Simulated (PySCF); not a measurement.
**Radial density of Ra⁴⁹⁺ (radium, charge +49)**

UHF, [Kr] 4d3, high-spin 4F determinant. Calculation: PySCF 2.14, in an uncontracted even-tempered set (18 s from 6.1 bohr⁻², ratio 2.5; 14 p from 8 bohr⁻², ratio 2.5; 8 d from 8 bohr⁻², ratio 2.5; 4 f from 34 bohr⁻², ratio 2.7; 3 g from 51 bohr⁻², ratio 2.7); scalar relativity by spin-free X2C-1e.

```tsv
r (bohr)	4πr²ρ (e/bohr)	4πr²(ρα − ρβ)
0.0138	117.3	0.0089
0.0232	118.0	0.1057
0.0390	166.5	0.8435
0.0656	137.9	3.6365
0.110	148.7	4.2649
0.186	88.88	0.4754
0.312	52.74	12.3706
0.525	7.730	2.1345
0.883	0.02077	0.0085
```

Densities and radii are taken from the X2C orbitals without a picture-change correction, which distorts them close to the nucleus.

Spin-orbit coupling is strong in this species (close to jj coupling), so the high-spin LS determinant is a model state, not a physical level.
